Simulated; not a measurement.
`CC(N)[SiH2]N` + `CCF` → `N[SiH2]CF` + `CC(C)N`  (formal exchange of groups at the Si–C bond)

Computed with an electronic-structure code on PBE0-D4/def2-TZVP structures; ΔE is electronic, products minus reactants. CCSD(T)/CBS is the MP2 limit (def2-TZVPP, def2-QZVPP) plus CCSD(T) − MP2 in def2-TZVPP, frozen cores. DFT in def2-TZVPP. B3LYP here is the variant with VWN-RPA as its local correlation; programs differ in this. One conformer a species, not always the lowest.

`CC(N)[SiH2]N`:

Z-matrix (Å, degrees):
```
C
C 1 1.518
H 1 1.093 2 111.4
H 1 1.093 2 110.8 3 120.7
H 1 1.096 2 111.0 3 -119.6
N 2 1.464 1 109.9 3 -178.2
Si 2 1.887 1 111.4 3 -61.3
H 2 1.103 1 108.2 3 58.2
H 6 1.014 2 110.8 1 -55.1
H 6 1.013 2 110.1 1 -173.7
N 7 1.726 2 109.8 1 -162.0
H 7 1.491 2 110.8 1 80.5
H 7 1.493 2 107.4 1 -38.6
H 11 1.006 7 119.1 2 -136.3
H 11 1.008 7 119.4 2 82.7
```

`CCF`:

```xyz
8

C    -0.422   -0.631   -0.128
C     0.433    0.592    0.058
F     0.161    1.182    1.282
H    -0.204   -1.093   -1.094
H    -1.481   -0.369   -0.103
H    -0.225   -1.364    0.657
H     0.239    1.340   -0.717
H     1.499    0.343    0.045
```

`N[SiH2]CF`:

```xyz
10

N     1.269   -0.817    0.578
Si    0.069   -0.429   -0.587
C    -1.083    0.853    0.189
F    -0.337    1.979    0.549
H     1.844   -1.635    0.455
H     1.798   -0.067    0.995
H     0.570    0.142   -1.872
H    -0.699   -1.665   -0.898
H    -1.869    1.174   -0.503
H    -1.562    0.465    1.094
```

`CC(C)N`:

Cartesian coordinates in Å:
```
C 0.103 0.391 1.329
C 0.313 -0.166 -0.067
C -0.950 -0.816 -0.600
N 0.693 0.926 -0.957
H 1.017 0.856 1.710
H -0.683 1.150 1.316
H -0.185 -0.400 2.026
H 1.094 -0.944 -0.007
H -1.267 -1.640 0.043
H -0.793 -1.218 -1.605
H -1.757 -0.080 -0.653
H 1.550 1.362 -0.639
H 0.866 0.578 -1.893
```

| level | ΔE (kJ/mol) | difference from CCSD(T)/CBS |
| --- | --- | --- |
| PBE-D4 | 11.8 | 2.0 |
| r2SCAN-D4 | 10.5 | 0.7 |
| PBE0-D4 | 12.2 | 2.4 |
| B3LYP-D4 | 11.0 | 1.2 |
| ωB97X-V | 10.2 | 0.4 |
| ωB97M-V | 10.8 | 1.0 |
| B2PLYP | 9.1 | -0.7 |
| PBE | 9.7 | -0.1 |
| PBE0 | 10.3 | 0.5 |
| B3LYP | 7.7 | -2.1 |
| CCSD/def2-TZVPP | 9.5 | -0.3 |
| HF/def2-QZVPP | 6.7 | -3.1 |
| MP2/def2-QZVPP | 11.2 | 1.4 |
| HF/CBS(def2) | 6.7 | -3.1 |
| MP2/CBS(def2) | 11.1 | 1.3 |
| CCSD/CBS(def2) | 9.1 | -0.7 |
| CCSD(T)/CBS | 9.8 | 0 |

Largest T1 diagnostic among the species: 0.011.

The D4 term adds +3.2 kJ/mol with B3LYP and +1.9 kJ/mol with PBE0; it sums over pairs of atoms, weighted by their polarisabilities, and B3LYP, whose exchange is more repulsive, gets the larger term. In def2-TZVPP, CCSD(T) changes the Hartree–Fock value by +3.3 kJ/mol (the triples alone add +0.7 kJ/mol) and MP2 changes it by +4.6 kJ/mol.

CCSD(T)/CBS has its own doubt, a few kJ/mol and more with outer-core shells, so smaller differences from it don't rank the levels.

Wall times of runs on species here (8 to 15 atoms): PBE-D4/def2-TZVPP single point (4 runs), 1.6 to 2.8 s each; B3LYP-D4/def2-TZVPP single point (4 runs), 2 to 5.5 s each; wB97X-V/def2-TZVPP single point (4 runs), 4.9 to 8.5 s each; wB97M-V/def2-TZVPP single point (4 runs), 6.5 to 13 s each; PBE0-D4/def2-TZVP relaxation (4 runs), 9.5 to 37 s each; PBE0-D4/def2-TZVP vibrational analysis (3 runs), 30 s to 2.2 min each. They ran on 2 to 4 threads of Arm Neoverse V2 (where recorded). Some hosts were shared, so the times are rough. The program was a development build.
